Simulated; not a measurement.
Results of a calculation; reference values are marked as such.
Question: The mean radii <r> (bohr) of the occupied orbitals of an atom or ion are listed with their occupations. Code: a radial shooting solver on a logarithmic mesh with Libxc functionals. Model: Dirac Kohn-Sham, LDA (Slater exchange, Perdew-Wang correlation), spin-unpolarised, spherical densities, point nucleus.

| orbital | occ. | <r> |
|---|---|---|
| 1s1/2 | 2 | 0.01101 |
| 2s1/2 | 2 | 0.04531 |
| 2p1/2 | 2 | 0.03590 |
| 2p3/2 | 4 | 0.04809 |
| 3s1/2 | 2 | 0.1189 |
| 3p1/2 | 2 | 0.1108 |
| 3p3/2 | 4 | 0.1324 |
| 3d3/2 | 4 | 0.1131 |
| 3d5/2 | 5 | 0.1192 |
| 4s1/2 | 2 | 0.2551 |
| 4p1/2 | 2 | 0.2515 |
| 4p3/2 | 4 | 0.2918 |
| 4d3/2 | 4 | 0.2835 |
| 4d5/2 | 6 | 0.2946 |
| 4f5/2 | 6 | 0.2737 |
| 4f7/2 | 8 | 0.2790 |
| 5s1/2 | 2 | 0.5101 |
| 5p1/2 | 2 | 0.5223 |
| 5p3/2 | 4 | 0.6052 |
| 5d3/2 | 4 | 0.6492 |
| 5d5/2 | 6 | 0.6761 |
| 6s1/2 | 2 | 1.093 |
| 6p1/2 | 2 | 1.194 |
| 6p3/2 | 4 | 1.450 |
| 5f5/2 | 6 | 0.8491 |
| 5f7/2 | 8 | 0.8727 |
| 7s1/2 | 2 | 2.824 |
| 6d3/2 | 3 | 2.092 |

Name the element and its charge.

Answer: Z = 105, dubnium, charge +1: Db+ in [Ar] 3d(3/2: 4, 5/2: 5) 4s2 4p6 4d10 4f14 5s2 5p6 5d10 5f14 6s2 6p6 6d3 7s2. The 1s radius gives Z: for a bare nucleus <r> = (2 gamma + 1)/(2Z) with gamma = sqrt(1 - (Z/c)^2), 0.01088 bohr for Z = 105, and screening makes it slightly larger (0.01101 here). The occupations add up to 104, and the charge is Z minus that.

The calculation behind this needed 0.22 s (wall time) on one thread (processor not recorded).
